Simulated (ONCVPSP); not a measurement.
## Th, ONCV: configuration errors across variants

| Quantity | Value |
| --- | --- |
| Element | thorium (Th) |
| Generator | ONCVPSP 4.0.1 |
| Type | optimised norm-conserving Vanderbilt (ONCV) |
| Functional | PBE |
| Relativity | fully relativistic |
| Frozen core | [Xe] 4f14 5d10 |
| Valence charge | 12 |
| Reference configuration | 6s2 6p6 6d2 (charge +2) |
| Partial waves | 6s: rc 2.00 bohr, ncon 3, nbas 7, qcut 4.6 1/bohr, 2 projectors, debl 2.6 Ha; 6p: rc 2.00 bohr, ncon 4, nbas 7, qcut 3.6 1/bohr, 2 projectors, debl 2.1 Ha; 6d: rc 3.45 bohr, ncon 5, nbas 9, qcut 4.1 1/bohr, 2 projectors, debl 2.7 Ha; f scattering state at 0.12 Ha: rc 3.20 bohr, ncon 4, nbas 8, qcut 3.8 1/bohr, 2 projectors, debl 3.5 Ha |
| Local potential | polynomial inside 1.85 bohr (lpopt 3, dvloc0 0 Ha) |
| Core correction | none |

Open shells are filled in proportion to 2j + 1.

In the f channel the program set the typed energies aside and used -0.594, 2.906 Ha (j = l + 1/2; the other j can differ).

All-electron excitation energies from the reference (eV): (1) 6s2 6p6 6d2 7s2 -19.067; (2) 6s2 6p6 6d2 7s1 -12.177; (3) 6s2 6p6 6d1 18.770; (4) 6s2 6p6 6d1 7s2 -12.879.

1 further variants failed, have other tests or too few solved ones, and are left out.

A true bound ghost makes a file unfit for plane-wave use even where its test errors are small: the radial tests pick states by their node count and pass the ghost by.

Errors AE − PS in meV (a dash: test not solved or not reliable):

| change | (1) | (2) | (3) | (4) | bound ghosts | GHOST(+) flags above zero |
| --- | --- | --- | --- | --- | --- | --- |
| base | -0.4 | +1.0 | -2.9 | -14 | none | s |
| d: qcut 5.3 | -0.8 | +0.9 | -0.6 | -13 | none | s |
| local potential polynomial inside 1.40 bohr (lpopt 5, dvloc0 -1 Ha) | -2.8 | -0.3 | -2.8 | -17 | s | p3/2, d5/2, p1/2, d3/2 |

(1) Give the same row for: p: rc 1.52; local potential polynomial inside 1.52 bohr (lpopt 3, dvloc0 0 Ha).

Results:

(1) +2.8, +2.8, -2.5, -8.5; bound ghosts: p3/2; GHOST(+) flags above zero: s, p3/2, f7/2, p1/2, f5/2.

Timing: 4 timed runs behind this needed 7.8 to 7.9 s of wall time each, on one thread (processor not recorded).
